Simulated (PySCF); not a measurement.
# Ionisation energy of U⁴⁷⁺ by level of theory

U⁴⁷⁺ [Kr] 4d9 (2D) → U⁴⁸⁺ [Kr] 4d8 (3F), as a difference of total energies. Calculation: PySCF 2.14, in an even-tempered Gaussian basis (18 s from 5.6 bohr⁻², ratio 2.5; 14 p from 7.3 bohr⁻², ratio 2.5; 9 d from 7.3 bohr⁻², ratio 2.5; 4 f from 37 bohr⁻², ratio 2.7; 3 g from 55 bohr⁻², ratio 2.7); the spin-free X2C one-electron Hamiltonian (Gaussian nucleus). Correlated levels: outer shells: [Ar] 3d10 frozen; virtual orbitals above 40 to 60 times the deepest correlated orbital energy dropped. The calculations carry no spin-orbit coupling.

```csv
method,ionisation energy (eV)
UHF,2667.6
LDA,2669.3
PBE,2669.0
PBE0,2669.2
r2SCAN,2668.9
MP2 (outer shells),2668.2
SCS-MP2 (outer shells),2668.1
```

Spin-orbit coupling is strong in these open shells (close to jj coupling). The scalar numbers leave it out and a first-order estimate fails, so it can dominate the gap to the real levels.

Breit and QED terms and the two-electron picture change are absent.

For comparison: 2646 ± 4 eV (theoretical estimate listed by NIST; NIST Atomic Spectra Database, ionization energies).
